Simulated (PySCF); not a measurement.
ScCl3, SMILES [Cl][Sc]([Cl])[Cl]. Heavy atoms are numbered as in [Sc:1]([Cl:2])([Cl:3])[Cl:4].

Geometry: B3LYP-D3(BJ)/def2-SVP, planar (D3h); this structure is not a minimum in that calculation. The isomer is the one that the SMILES or the coordinates give; other isomers of the formula were not compared.

The numbers are results of HF/def2-TZVPD in PySCF, not measurements.

ESP charges are fitted to the potential on shells at 1.4 to 2.0 van der Waals radii. Atomic charges (e), one atom of each kind:

```csv
atom,meta-Löwdin,ESP fit,IAO
Sc1,?,1.11,1.63
Cl2,?,-0.37,-0.54
```

**Question.** Complete the blanks. (An estimate is asked for; the answer gives what the named calculation found.)

**Answer.** 
- Sc1, meta-Löwdin: 1.64
- Cl2, meta-Löwdin: -0.55
